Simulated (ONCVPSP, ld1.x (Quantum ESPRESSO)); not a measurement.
# Pseudopotentials across the periodic table

Generated with ld1.x 7.5 (TM, RRKJ, ultrasoft, PAW), atompaw 4.2 or ONCVPSP 4.0.1. The cutoff is in Ry: for ld1.x and atompaw files where the sum of valence levels is converged to 10 mRy in a Bessel basis, for ONCV files where the hardest occupied wave has 1 mHa per electron of residual kinetic energy. The error is the largest all-electron minus pseudo excitation energy over each file’s own four to seven test configurations (ionisations up to +4, promotions, holes and added fractions of an electron), all of which were solved. The labels leave out finer settings (local radius, basis sizes, second energies), which also bear on the numbers. Spin-polarised tests are not counted. The rows are a selection from randomly drawn settings: files with unsolved tests, undetermined cutoffs or missed reference levels are left out.

A true bound ghost makes a file unfit for plane-wave use even where its test errors are small: the radial tests pick states by their node count and pass the ghost by.

| element | potential | cutoff (Ry) | largest error (meV) | bound ghosts |
| --- | --- | --- | --- | --- |
| Mg | ONCV, LDA (Perdew-Wang 92), scalar-relativistic, rc 1.10/0.70/0.70 (spd), local d, core correction yes, reference 2s2 2p6 3s1, qcut 11/15.9/13.1, projectors 2/1/0 | 231 | -122 | none |
| Al | ONCV, PBE, scalar-relativistic, rc 2.36/2.36 (sp), local p, core correction yes, reference 3s2 3p0.5, qcut 3.3/4.1, projectors 2/0 | 10 | +20 | none |
| Cl | ONCV, LDA (Perdew-Zunger), scalar-relativistic, rc 1.05/1.55/1.35 (spd), local smoothed, core correction yes, reference 3s2 3p5, qcut 6.4/5.8/8.4, projectors 2/2/1 | 451 | +46 | s |
| La | ONCV, PBE, scalar-relativistic, rc 1.75/1.95/3.65/3.80 (spdf), local smoothed, core correction yes, reference 5s2 5p6 5d1, qcut 4.6/4.9/3.9/3.3, projectors 2/2/2/3 | 33 | -53 | d |
| No | ONCV, PBEsol, scalar-relativistic, rc 1.60/1.98/2.05/1.55 (spdf), local smoothed, core correction yes, reference 5f14 6s2 6p6 7s1.5 7p0.5, qcut 6/6.6/5/11.4, projectors 2/3/2/3 | 110 | -12 | none |

Q: Fill in the row for Te: TM semilocal, PBEsol, scalar-relativistic, rc 1.34/1.68/1.38 (spd), local p, core correction yes, reference 4d10 5s2 5p4.

A: cutoff 110 Ry, largest error +31 meV, bound ghosts: none.

Q: Fill in the row for Ar: ultrasoft, revPBE, scalar-relativistic, rc 1.30/1.00/1.25 (spd), local smoothed, core correction yes, reference 3s2 3p6.

A: cutoff 45 Ry, largest error +17 meV, bound ghosts: none.

Timing: 7 timed runs behind this took 1.7 to 8.7 s of wall time each (median 2.3 s), on one thread (processor not recorded).
